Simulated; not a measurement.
Steps of a relaxation of CH6FGaOSi, SMILES `O[SiH]([GaH2])CF` with RKS PBE0-D4/def2-TZVP.

```sh
$ dft run in.yaml --threads 4 --pin off --events-out ev --progress --plain --max-ram 10444MiB
```

```yaml
crystal:
  periodic: [false, false, false]
  atoms:
    - {symbol: O, position_ang: [-2.058750, 0.724870, -0.207210]}
    - {symbol: Si, position_ang: [-0.449780, 0.874680, 0.023880]}
    - {symbol: Ga, position_ang: [0.950460, -0.100510, -1.677190]}
    - {symbol: C, position_ang: [0.178780, -0.589410, 1.172650]}
    - {symbol: F, position_ang: [1.172460, -1.223730, 0.358720]}
    - {symbol: H, position_ang: [-2.708520, 0.873200, 0.478360]}
    - {symbol: H, position_ang: [-0.219160, 2.052930, 0.894790]}
    - {symbol: H, position_ang: [0.570900, -1.355470, -2.569610]}
    - {symbol: H, position_ang: [2.428530, 0.412180, -1.951470]}
    - {symbol: H, position_ang: [-0.557960, -1.363680, 1.387340]}
    - {symbol: H, position_ang: [0.693040, -0.305050, 2.089730]}
basis:
  gaussian: {orbitals: def2-TZVP}
hamiltonian: {xc: pbe0, dispersion: d4}
relax: {f_tol: 0.005, max_steps: 150}
```

Positions (Å) and forces (eV/Å) along the path, 13 of 18 steps:

```xyz
11
step=1 energy=-66141.3329 eV
O    -2.059    0.725   -0.207   -0.660   -0.081   -0.496
Si   -0.450    0.875    0.024    0.163   -0.884    1.050
Ga    0.950   -0.101   -1.677    0.508   -0.119   -0.281
C     0.179   -0.589    1.173   -0.066    0.387   -0.442
F     1.172   -1.224    0.359    0.286   -0.218   -0.120
H    -2.709    0.873    0.478    0.136    0.108    0.078
H    -0.219    2.053    0.895    0.194    0.390   -0.220
H     0.571   -1.355   -2.570   -0.245    0.240    0.173
H     2.429    0.412   -1.951   -0.187    0.086    0.140
H    -0.558   -1.364    1.387   -0.128    0.035    0.042
H     0.693   -0.305    2.090   -0.002    0.056    0.077
11
step=3 energy=-66141.4712 eV
O    -2.075    0.660   -0.232   -0.381   -0.081   -0.043
Si   -0.463    0.781    0.064    0.265    0.038    0.212
Ga    0.980   -0.088   -1.661   -0.044   -0.004   -0.089
C     0.208   -0.632    1.197   -0.059    0.145   -0.116
F     1.205   -1.265    0.378    0.018   -0.058    0.082
H    -2.734    0.971    0.393    0.223    0.016   -0.039
H    -0.184    2.080    0.762   -0.034   -0.085   -0.047
H     0.435   -1.267   -2.552    0.047    0.076    0.006
H     2.427    0.484   -1.891   -0.034   -0.028    0.012
H    -0.525   -1.404    1.438    0.002   -0.008    0.017
H     0.726   -0.319    2.105   -0.002   -0.008    0.004
11
step=4 energy=-66141.4815 eV
O    -2.078    0.632   -0.221   -0.213   -0.071   -0.078
Si   -0.460    0.766    0.065    0.079    0.015    0.100
Ga    0.973   -0.086   -1.673   -0.021    0.028   -0.030
C     0.207   -0.628    1.204    0.033   -0.012   -0.058
F     1.205   -1.274    0.396   -0.006   -0.038    0.065
H    -2.721    0.998    0.388    0.135    0.032    0.014
H    -0.191    2.063    0.756   -0.013    0.028   -0.016
H     0.446   -1.244   -2.590   -0.009   -0.004   -0.025
H     2.422    0.478   -1.890    0.022    0.011    0.013
H    -0.527   -1.397    1.454   -0.006    0.007    0.011
H     0.723   -0.308    2.111   -0.002    0.005    0.006
11
step=5 energy=-66141.4836 eV
O    -2.081    0.581   -0.217    0.173   -0.180   -0.180
Si   -0.458    0.739    0.060    0.019    0.205    0.132
Ga    0.956   -0.079   -1.682    0.128   -0.026   -0.149
C     0.225   -0.628    1.214   -0.035    0.100   -0.055
F     1.192   -1.318    0.415   -0.071   -0.025    0.083
H    -2.676    1.018    0.383   -0.220    0.168    0.212
H    -0.210    2.056    0.731   -0.031   -0.038   -0.060
H     0.445   -1.209   -2.644    0.001    0.001   -0.010
H     2.412    0.487   -1.855   -0.001   -0.008   -0.004
H    -0.552   -1.346    1.478    0.038   -0.185    0.067
H     0.747   -0.301    2.116    0.000   -0.013   -0.038
11
step=7 energy=-66141.4933 eV
O    -2.091    0.564   -0.200   -0.013    0.030    0.037
Si   -0.463    0.727    0.064   -0.017   -0.017   -0.015
Ga    0.966   -0.073   -1.703    0.000    0.005    0.001
C     0.215   -0.636    1.227    0.012   -0.036   -0.008
F     1.177   -1.339    0.435   -0.021    0.011    0.008
H    -2.677    1.057    0.377    0.021   -0.022   -0.033
H    -0.222    2.053    0.710    0.001    0.004    0.005
H     0.460   -1.188   -2.686   -0.001    0.000   -0.002
H     2.423    0.493   -1.862    0.005    0.000    0.004
H    -0.537   -1.371    1.526    0.011    0.017    0.002
H     0.749   -0.287    2.113    0.003    0.008    0.000
11
step=8 energy=-66141.4938 eV
O    -2.097    0.557   -0.196    0.018    0.013    0.015
Si   -0.468    0.720    0.062   -0.003   -0.014   -0.016
Ga    0.968   -0.070   -1.707   -0.017   -0.004    0.013
C     0.216   -0.638    1.229   -0.002   -0.020    0.004
F     1.161   -1.356    0.432   -0.002    0.001    0.000
H    -2.677    1.067    0.371   -0.005   -0.011   -0.016
H    -0.228    2.046    0.706    0.000    0.013    0.009
H     0.465   -1.177   -2.700    0.002    0.003   -0.005
H     2.428    0.494   -1.851   -0.003    0.000    0.006
H    -0.535   -1.365    1.551    0.010    0.018   -0.002
H     0.766   -0.278    2.101    0.000    0.002   -0.008
11
step=9 energy=-66141.4943 eV
O    -2.099    0.548   -0.196    0.018    0.003    0.006
Si   -0.471    0.714    0.063    0.007   -0.023   -0.017
Ga    0.964   -0.073   -1.707   -0.004    0.011    0.006
C     0.220   -0.638    1.231   -0.013    0.010    0.036
F     1.139   -1.377    0.425    0.000   -0.007   -0.004
H    -2.679    1.072    0.359   -0.022   -0.004    0.001
H    -0.235    2.043    0.707    0.002    0.001    0.000
H     0.471   -1.161   -2.728    0.002    0.010    0.013
H     2.427    0.491   -1.823   -0.001   -0.010   -0.001
H    -0.530   -1.352    1.585    0.022    0.023   -0.012
H     0.793   -0.267    2.084   -0.011   -0.016   -0.027
11
step=11 energy=-66141.4949 eV
O    -2.099    0.535   -0.202   -0.004    0.006   -0.003
Si   -0.474    0.716    0.062    0.021    0.009    0.022
Ga    0.968   -0.067   -1.701    0.004   -0.004   -0.018
C     0.225   -0.632    1.230   -0.010   -0.002    0.036
F     1.101   -1.406    0.407   -0.011    0.006    0.012
H    -2.691    1.047    0.349    0.000   -0.007    0.000
H    -0.247    2.045    0.709   -0.008   -0.007   -0.003
H     0.461   -1.126   -2.744    0.010    0.006    0.006
H     2.446    0.465   -1.788   -0.014   -0.009    0.000
H    -0.526   -1.322    1.624    0.034    0.021   -0.013
H     0.837   -0.255    2.055   -0.024   -0.019   -0.040
11
step=12 energy=-66141.4951 eV
O    -2.096    0.533   -0.208   -0.027    0.019    0.005
Si   -0.473    0.722    0.062   -0.003    0.005    0.022
Ga    0.967   -0.063   -1.701    0.026   -0.026   -0.002
C     0.226   -0.626    1.229    0.013   -0.024    0.022
F     1.079   -1.418    0.396   -0.018    0.013    0.023
H    -2.697    1.028    0.351    0.024   -0.018   -0.012
H    -0.255    2.049    0.714    0.000   -0.003   -0.005
H     0.465   -1.115   -2.752   -0.006    0.012    0.001
H     2.453    0.448   -1.772   -0.012    0.008   -0.003
H    -0.525   -1.306    1.640    0.033    0.026   -0.013
H     0.857   -0.252    2.041   -0.029   -0.014   -0.037
11
step=15 energy=-66141.4954 eV
O    -2.093    0.535   -0.216   -0.003    0.005   -0.004
Si   -0.471    0.720    0.061   -0.006    0.003    0.007
Ga    0.971   -0.064   -1.703   -0.002    0.003    0.002
C     0.224   -0.626    1.232    0.008   -0.017    0.011
F     1.069   -1.427    0.403    0.002   -0.001   -0.003
H    -2.695    1.015    0.354    0.008   -0.005   -0.003
H    -0.253    2.048    0.713    0.001   -0.002   -0.002
H     0.461   -1.105   -2.761    0.004    0.004    0.004
H     2.455    0.451   -1.773   -0.008   -0.005    0.000
H    -0.527   -1.299    1.653    0.005    0.013   -0.004
H     0.859   -0.248    2.037   -0.008    0.003   -0.007
11
step=16 energy=-66141.4954 eV
O    -2.092    0.536   -0.220   -0.002    0.004    0.002
Si   -0.471    0.721    0.061   -0.005    0.003   -0.004
Ga    0.971   -0.062   -1.703   -0.001    0.001    0.004
C     0.225   -0.625    1.232    0.006   -0.011    0.001
F     1.063   -1.431    0.401   -0.003    0.004    0.001
H    -2.696    1.007    0.355    0.007   -0.004   -0.003
H    -0.253    2.048    0.714    0.000   -0.002    0.000
H     0.460   -1.101   -2.764    0.002    0.002    0.001
H     2.457    0.447   -1.769   -0.003   -0.002   -0.001
H    -0.527   -1.294    1.659   -0.001    0.002   -0.001
H     0.864   -0.246    2.033    0.000    0.003    0.000
11
step=17 energy=-66141.4955 eV
O    -2.091    0.536   -0.224   -0.002    0.003    0.005
Si   -0.471    0.722    0.061   -0.005    0.003   -0.003
Ga    0.971   -0.061   -1.703    0.000    0.000    0.002
C     0.225   -0.624    1.232    0.002   -0.004   -0.004
F     1.057   -1.435    0.400   -0.002    0.002    0.002
H    -2.697    0.999    0.356    0.006   -0.003   -0.004
H    -0.253    2.048    0.716    0.000    0.000    0.000
H     0.459   -1.095   -2.766    0.000    0.000   -0.001
H     2.458    0.443   -1.765    0.001    0.000    0.000
H    -0.527   -1.289    1.665   -0.001   -0.002    0.001
H     0.869   -0.244    2.028    0.003    0.002    0.002
11
step=18 energy=-66141.4955 eV
O    -2.091    0.536   -0.225    0.000    0.001    0.002
Si   -0.471    0.722    0.061   -0.003    0.001   -0.002
Ga    0.971   -0.061   -1.703    0.001    0.000    0.000
C     0.225   -0.624    1.232    0.000   -0.001   -0.001
F     1.055   -1.437    0.400   -0.001    0.000    0.000
H    -2.697    0.998    0.356    0.002   -0.001   -0.001
H    -0.254    2.048    0.716    0.000    0.000    0.000
H     0.459   -1.094   -2.768    0.000    0.000    0.000
H     2.459    0.442   -1.764    0.000    0.000    0.000
H    -0.526   -1.288    1.667    0.000   -0.001    0.001
H     0.870   -0.243    2.027    0.001    0.000    0.001
```

Hardware: 4 threads of an Arm Neoverse V2 on a shared host. Wall time 83 s, peak host memory 0.67 GiB.
